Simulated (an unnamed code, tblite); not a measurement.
Isomers of GeC₄⁺ (doublet), found by a short tight-binding search and relaxed with B3LYP-D4/def2-SVP in the unnamed code.

The xTB rows come from tblite.

Run but left out: HF/STO-3G, MP2/def2-TZVP, MP2/def2-TZVPP (A: ⟨S²⟩ 0.96 to 1.29, where a pure state has 0.75); HF/def2-TZVP, HF/def2-TZVPP, CCSD/def2-TZVPP, CCSD(T)/def2-TZVPP (B: ⟨S²⟩ 1.57, where a pure state has 0.75); HF/def2-TZVP, r2SCAN0-D4/def2-TZVP (C: ⟨S²⟩ 1.05 to 1.96, where a pure state has 0.75); HF/def2-TZVPP, MP2/def2-TZVPP, CCSD/def2-TZVPP, CCSD(T)/def2-TZVPP (flagged by the program: large difference).

A: At r2SCANh-D4/def2-TZVP the charge 1 doublet is spin-contaminated (final ⟨S²⟩ up to 0.83, 0.75 for a pure state). B: At r2SCAN-D4/def2-TZVP, r2SCANh-D4/def2-TZVP, BHLYP-D4/def2-TZVP the charge 1 doublet is spin-contaminated (final ⟨S²⟩ up to 0.86, 0.75 for a pure state). C: At r2SCAN-D4/def2-TZVP, r2SCANh-D4/def2-TZVP, PBE0-D4/def2-SVP, PBE0-D4/def2-TZVP and others the charge 1 doublet is spin-contaminated (final ⟨S²⟩ up to 0.97, 0.75 for a pure state).

Other spin states weren't relaxed.

A:

```xyz
5

Ge   -0.588    0.630   -2.343
C     0.650   -0.658    0.328
C     0.335   -0.540    1.708
C    -0.128    0.153   -0.541
C    -0.269    0.415    0.848
```

B:

Cartesian coordinates in Å:
```
Ge 0.008 -0.004 -0.019
C -0.571 0.408 1.626
C 0.561 -0.393 -1.581
C 0.976 -0.699 -2.776
C -0.974 0.687 2.751
```

C:

```xyz
5

Ge    1.9028   -1.4650    1.8307
C    -0.9039    0.6955   -0.8699
C    -0.0537    0.0424   -0.0510
C    -1.6773    1.2890   -1.6155
C     0.7321   -0.5618    0.7056
```

Question: Estimate their order by electronic energy at PBE0-D4/def2-TZVP, counted from the lowest.

Answer: C (0.00) < A (1.46) < B (4.52), in eV.

Question: Do the other levels pick the same lowest one?

Answer: All that were run do. Energies above each level's lowest (eV):

```tsv
level	A	B	C
GFN1-xTB	1.68	3.18	0.00
GFN2-xTB	2.60	5.21	0.00
PBE-D4/def2-SVP	1.48	4.43	0.00
PBE-D4/def2-TZVP	1.46	4.29	0.00
r2SCAN-D4/def2-TZVP	1.62	4.42	0.00
r2SCANh-D4/def2-TZVP	1.61	4.47	0.00
PBE0-D4/def2-SVP	1.57	4.65	0.00
PBE0-D4/def2-TZVP	1.46	4.52	0.00
BHLYP-D4/def2-TZVP	1.74	4.57	0.00
```
Point groups (tolerance 0.1 Å): A Cs, B D∞h, C C∞v. Lower isomers may exist. From def2-SVP to def2-TZVP the PBE0 values move by up to 0.14 eV, so results in the small set are rough.

Run times (inputs of 5 atoms), wall time on Intel Xeon 6975P-C: PBE-D4/def2-SVP single point in the unnamed code (3 runs), 0.6 to 0.7 s each on 4 threads; PBE-D4/def2-TZVP single point in the unnamed code (3 runs), 1.3 to 1.5 s each on 4 threads; PBE0-D4/def2-TZVP single point in the unnamed code (3 runs), 1.8 to 2.2 s each on 4 threads; BHLYP-D4/def2-TZVP single point in the unnamed code (3 runs), 2.5 to 3.1 s each on 4 threads; r2SCANh-D4/def2-TZVP single point in the unnamed code (3 runs), 3.2 to 3.4 s each on 4 threads. The times give a sense of scale, and aren't a controlled comparison. The hosts were shared, so the times are rough. The unnamed code was a development build.
